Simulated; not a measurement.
Reaction (redistribution): `O[SiH2]S` + `CBO[SiH](N)F` → `CB[SiH](O)S` + `N[SiH](O)F`

Calculated with an electronic-structure code (gas phase, PBE0-D4/def2-TZVP geometries, no zero-point term in ΔE). CBS: MP2 limit from def2 TZ/QZ plus the TZ coupled-cluster correction, frozen cores. This one scheme is used for every species. One conformer a species, not always the lowest. Close contacts that the SMILES don't draw, and that count in the energies: S···B 2.13 Å in `CB[SiH](O)S`.

`O[SiH2]S`:

Z-matrix (Å, degrees):
```
Si
S 1 2.133
O 1 1.642 2 113.5
H 1 1.478 2 111.7 3 117.8
H 1 1.484 2 102.9 3 -122.0
H 2 1.344 1 94.6 3 -65.2
H 3 0.959 1 117.2 2 -51.2
```

`CBO[SiH](N)F`:

```xyz
13

C     2.035   -1.465   -0.347
B     0.761   -0.675   -0.772
O     0.122    0.135    0.111
Si   -1.177    1.121   -0.033
N    -2.026    1.006    1.421
F    -0.593    2.575   -0.334
H     2.873   -1.196   -1.000
H     2.330   -1.299    0.690
H     1.882   -2.539   -0.506
H     0.312   -0.768   -1.889
H    -2.044    0.792   -1.179
H    -2.929    1.432    1.542
H    -1.545    0.881    2.297
```

`CB[SiH](O)S`:

Z-matrix (Å, degrees):
```
C
B 1 1.588
H 1 1.094 2 111.7
H 1 1.095 2 108.8 3 -118.0
H 1 1.095 2 114.9 3 122.4
Si 2 1.949 1 121.1 3 -148.0
S 2 2.135 1 108.7 3 -73.4
H 2 1.199 1 120.7 3 49.9
O 6 1.641 2 126.4 1 2.1
H 6 1.480 2 127.9 1 -174.6
H 7 1.343 2 99.3 1 155.0
H 9 0.959 6 116.4 2 -9.4
```

`N[SiH](O)F`:

```xyz
8

N    -0.481    0.867   -0.652
Si   -0.036   -0.280    0.521
O     0.939   -1.414   -0.124
F     0.689    0.577    1.655
H    -0.719    1.807   -0.384
H    -0.934    0.595   -1.508
H    -1.107   -1.046    1.183
H     1.648   -1.107   -0.692
```

```tsv
level	ΔE (kJ/mol)
HF/def2-QZVPP	240.4
MP2/def2-QZVPP	164.6
```

(1) What does CCSD(T)/CBS give? (Best estimate.)

Largest T1 diagnostic among the species: 0.012.

Results:

(1) The program gave: +168.0 kJ/mol. The listed levels differ from it by 72.4, -3.4 kJ/mol.

In def2-TZVPP, CCSD(T) changes the Hartree–Fock value by −69.3 kJ/mol (the triples alone add −10.7 kJ/mol) and MP2 changes it by −73.9 kJ/mol. The D4 term adds −8.2 kJ/mol with B3LYP and −4.1 kJ/mol with PBE0; it sums over pairs of atoms, weighted by their polarisabilities, and B3LYP, whose exchange is more repulsive, gets the larger term.

B3LYP here is the variant with VWN-RPA as its local correlation; programs differ in this.

CCSD(T)/CBS has its own doubt, a few kJ/mol and more with outer-core shells, so smaller differences from it don't rank the levels.

Wall times of runs on species here (7 to 13 atoms): PBE0-D4/def2-TZVPP single point (4 runs), 2.2 to 4.7 s each on 2 to 4 threads, plus one NVIDIA H100 GPU for one of the runs; MP2/def2-QZVPP single point (3 runs), 3.9 to 30 s each on 2 to 4 threads, plus one NVIDIA H100 GPU for one of the runs; CCSD(T)/def2-TZVPP single point (4 runs), 3.2 s to 3.4 min each on 2 to 4 threads, plus one NVIDIA H100 GPU for 2 of the runs; PBE0-D4/def2-TZVP vibrational analysis (2 runs), 80 s to 1.9 min each on 2 threads. They ran on various AMD EPYC and Arm Neoverse processors. The hosts and some GPUs were shared, and the program was a development build.
